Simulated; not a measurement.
Start from `C=[CH][Al]([F])[F]` and change one atom or group to get `[F][Al]([F])[S][AlH2]`.

PBE0-D4/def2-TZVP geometries, multiplicity 1. Each molecule was computed in one conformer, which needn't be the lowest.

```csv
property,`C=[CH][Al]([F])[F]`
HOMO energy (ωB97M-V/def2-TZVPP) / eV,-10.82
size of the dipole moment (PBE/def2-TZVPP) / D,2.33
LUMO energy (ωB97M-V/def2-TZVPP) / eV,0.58
LUMO energy (PBE0/def2-TZVPP) / eV,-1.36
HOMO–LUMO gap (B3LYP/def2-TZVPP) / eV,6.73
LUMO energy (B3LYP/def2-TZVPP) / eV,-1.59
```

What does the change do to each property? (An estimate is asked.)

The program gave:
| property | `[F][Al]([F])[S][AlH2]` | shift |
| --- | --- | --- |
| HOMO energy (ωB97M-V/def2-TZVPP) / eV | -9.94 | 0.88 |
| size of the dipole moment (PBE/def2-TZVPP) / D | 1.06 | -1.27 |
| LUMO energy (ωB97M-V/def2-TZVPP) / eV | 0.01 | -0.57 |
| LUMO energy (PBE0/def2-TZVPP) / eV | -1.65 | -0.29 |
| HOMO–LUMO gap (B3LYP/def2-TZVPP) / eV | 5.64 | -1.09 |
| LUMO energy (B3LYP/def2-TZVPP) / eV | -1.95 | -0.36 |

With PBE0 the HOMO rises by 0.75 eV and the LUMO falls by 0.29 eV, so the gap narrows by about 1.04 eV. PBE moves the HOMO by 0.82 eV and ωB97M-V by 0.88 eV. The zero-point energy changes by -65.4 kJ/mol with -3 modes. Dipoles are sizes alone; their direction can turn.

B3LYP here is the variant with VWN-RPA as its local correlation; programs differ in this.

Positive LUMOs are unbound, so they and the gaps depend on the basis.

Wall times of runs on species here (7 to 8 atoms): PBE0-D4/def2-TZVPP single point (2 runs), 3 to 4.7 s each; B97M-V/def2-TZVPP single point (2 runs), 8.5 to 12 s each; wB97M-V/def2-TZVPP single point (2 runs), 10 to 20 s each; PBE0-D4/def2-TZVP relaxation (2 runs), 22 to 48 s each; PBE0-D4/def2-TZVP vibrational analysis (2 runs), 1.9 to 2.5 min each. They ran on 2 threads of Arm Neoverse V1 (where recorded). Some hosts were shared with other jobs. The program was a development build.
